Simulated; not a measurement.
`[CH3][GeH]1[SiH2][SiH2]1` → `[SiH3][SiH]1[CH2][GeH2]1`  (isomerisation)

Gas-phase electronic energies from the program, PBE0-D4/def2-TZVP geometries. CCSD(T)/CBS adds triple-zeta CCSD(T) − MP2 to the extrapolated MP2 energy (def2 sets, frozen cores). Functionals use def2-TZVPP. For Ge outer-core shells are correlated without core-valence functions, which leaves a few kJ/mol of doubt a bond. Scalar relativity is left out up to krypton.

`[CH3][GeH]1[SiH2][SiH2]1`:

```xyz
12

C     0.901   -1.907    0.277
Ge    0.637   -0.145   -0.531
Si   -0.054    1.714    0.790
Si   -1.546    0.787   -0.747
H     0.768   -2.684   -0.476
H     1.906   -1.977    0.694
H     0.174   -2.057    1.074
H     1.617    0.168   -1.672
H     0.529    3.055    0.534
H    -0.334    1.484    2.231
H    -2.694    0.019   -0.200
H    -1.903    1.544   -1.973
```

`[SiH3][SiH]1[CH2][GeH2]1`:

Z-matrix (Å, degrees):
```
Si
Si 1 2.322
H 1 1.488 2 107.7
H 1 1.489 2 112.0 3 -119.4
H 1 1.487 2 110.6 3 119.2
C 2 1.893 1 117.2 3 38.2
Ge 2 2.305 1 119.4 3 -25.9
H 2 1.485 1 116.7 3 -179.2
H 6 1.087 2 117.2 1 140.9
H 6 1.087 2 118.0 1 2.5
H 7 1.529 2 122.3 1 -158.0
H 7 1.529 2 121.7 1 6.4
```

```tsv
species	r2SCAN-D4 energy (Eh)
`[CH3][GeH]1[SiH2][SiH2]1`	-2698.82720
`[SiH3][SiH]1[CH2][GeH2]1`	-2698.81304
```

Question: Work out ΔE.

Answer: ΔE = (-2698.81304) − (-2698.82720) = 0.01416 Eh = +37.2 kJ/mol. CCSD(T)/CBS gives +32.9 kJ/mol.

Largest T1 diagnostic among the species: 0.013.

Wall times of runs on species here (12 atoms): PBE0-D4/def2-TZVPP single point (2 runs), 4.4 to 4.5 s each; r2SCAN-D4/def2-TZVPP single point (2 runs), 6 to 7 s each; PBE0-D4/def2-TZVP relaxation (2 runs), 28 to 35 s each; CCSD(T)/def2-TZVPP single point (2 runs), 3.8 to 3.9 min each. They ran on 4 threads of Arm Neoverse V1 or Arm Neoverse V2. The hosts were shared with other jobs. The program was a development build.
